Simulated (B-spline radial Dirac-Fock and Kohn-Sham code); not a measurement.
## Form factor and incoherent scattering function of Es⁹⁶⁺

System: einsteinium as Es⁹⁶⁺ in the configuration 1s2 2s1.

Input file task.json (cfg lists n, l and occupation; rrms is the nuclear radius in fm):

```json
{"items": [{
  "Z": 99,
  "q": 96,
  "cfg": [[1, 0, 2], [2, 0, 1]],
  "A": 252,
  "rrms": 5.8505,
  "do": ["scatter"],
  "s": [0.0, 0.05, 0.06, 0.08, 0.09, 0.12, 0.14, 0.18, 0.22, 0.27, 0.33, 0.41, 0.5, 0.62, 0.77, 0.94, 1.16, 1.43, 1.77, 2.18, 2.68, 3.31, 4.07],
  "pz": [0, 0.1, 0.2, 0.3, 0.4, 0.5, 0.6, 0.8, 1.0, 1.2, 1.4, 1.6, 1.8, 2.0, 2.5, 3.0, 4.0, 5.0, 7.0, 10.0, 15.0, 20.0, 30.0, 40.0, 60.0, 100.0],
  "hv_scatter": [1000, 2000, 5000, 10000, 17479.3, 30000, 100000, 200000]
}]}
```

Launch: `python xray_run.py task.json out`

Method: Dirac-Fock orbitals of the configuration average with a finite nucleus. Computed with a B-spline atomic structure program. f₀ is the Fourier transform of the spherical electron density, S the Waller-Hartree incoherent function, and s = sin θ/λ. The electron scattering factor follows from the Mott-Bethe formula f_e = 0.023934 Å⁻¹·(Z − f₀)/s².

```tsv
s (Å⁻¹)	f₀	S	f_e (Å)
0	3.000	0.000	–
0.05	3.000	0.000	919.066
0.06	3.000	0.000	638.241
0.08	3.000	0.000	359.011
0.09	3.000	0.000	283.663
0.12	3.000	0.001	159.561
0.14	3.000	0.001	117.228
0.18	2.999	0.002	70.916
0.22	2.999	0.002	47.473
0.27	2.998	0.004	31.519
0.33	2.997	0.005	21.099
0.41	2.996	0.008	13.669
0.5	2.994	0.012	9.191
0.62	2.991	0.018	5.978
0.77	2.986	0.028	3.876
0.94	2.979	0.042	2.601
1.16	2.968	0.063	1.708
1.43	2.952	0.095	1.124
1.77	2.927	0.142	0.734
2.18	2.891	0.209	0.484
2.68	2.839	0.302	0.320
3.31	2.763	0.431	0.210
4.07	2.659	0.594	0.139
```

f₀ starts at the number of electrons, 3. The sum of ⟨r²⟩ over the electrons is 0.003263 bohr². For an ion f_e diverges as s goes to zero, because of the net charge.
